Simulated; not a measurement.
Values are calculated unless marked as measured or tabulated.
Excited configurations of neutral thorium: one electron is placed in a higher orbital outside [Rn] 6d1 7s2. The ground configuration is [Rn] 6d2 7s2. Code: a radial shooting solver on a logarithmic mesh with Libxc functionals. Model: scalar-relativistic Kohn-Sham, PBE, spin-polarised, spherical densities, finite nucleus; open shells are filled with parallel spins first (spin-orbit coupling, left out, can overturn this in heavy ions); Fermi nuclear charge, rms radius 5.7848 fm. Excitation = E - E(ground); binding = E(ion) - E, where the ion is the core of charge +1; n* = 1/sqrt(2 binding) in atomic units, and the quantum defect is n - n*.

outer orbital  excitation (eV)  binding (eV)     n*  quantum defect  <r> (bohr)
5f                       0.304         6.226  1.478           3.522       1.787
6f                       5.536         0.994  3.700           2.300       15.82
7p                       2.405         4.125  1.816           5.184       5.349
7d                       4.918         1.612  2.905           4.095       10.82
7f                       5.813         0.717  4.357           2.643       26.50

The Delta-SCF ionisation energy is 6.530 eV (NIST Atomic Spectra Database: 6.307 eV, measured). Self-interaction in the functional shifts the binding energies and quantum defects, so they are the method's values and not measured ones. Open shells are spherical and high-spin; term and fine-structure splittings are not resolved. Spin-orbit splitting is averaged out at the scalar-relativistic level.

Cost: 7 timed runs behind this took 0.33 to 0.59 s of wall time each (median 0.35 s), on one thread (processor not recorded).
